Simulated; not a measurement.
Reaction: KCl (SMILES [K][Cl]) → KCl+ (parent SMILES [Cl][K], doublet) + e-
Each species at its own B3LYP-D3(BJ)/def2-TZVP minimum.

Total energies in hartree. UHF or UKS for unpaired electrons; spin-orbit terms are left out. Cores are frozen in correlated methods (noble-gas shells, and filled d and f shells in the p block). No relativity. The spin of ClK+ (parent SMILES [Cl][K], doublet) was assumed, and the state is the lowest solution found for it.

```csv
species,HF/def2-TZVPP,CCSD(T)/def2-TZVPP,HF/def2-QZVPP,CCSD(T)/def2-QZVPP,CCSDT(Q)/def2-QZVPP
1: KCl (SMILES [Cl][K]),-1058.74708,-1058.97146,-1058.77303,-1059.02172,-1059.02261
"2: KCl+ (parent SMILES [Cl][K], doublet)",-1058.48804,-1058.67597,-1058.51244,-1058.71810,-1058.71907
```

Problem. Work out the adiabatic ionisation energy (electronic) in eV: take Hartree-Fock from def2-QZVPP, extrapolate the CCSD(T) correlation energy as X^-3 (X = 3, 4), and add CCSDT(Q) - CCSD(T) in def2-QZVPP. 1 hartree = 27.211 eV.

Solution. 
Species 1: correlation (64·(-0.24869) - 27·(-0.22438))/37 = -0.26643; step -0.00089; E1 = -1058.77303 + (-0.26643) + (-0.00089) = -1059.04035
Species 2: correlation (64·(-0.20566) - 27·(-0.18793))/37 = -0.21860; step -0.00097; E2 = -1058.51244 + (-0.21860) + (-0.00097) = -1058.73201
-1·E1 +1·E2 = 0.30834 hartree = 8.39 eV.
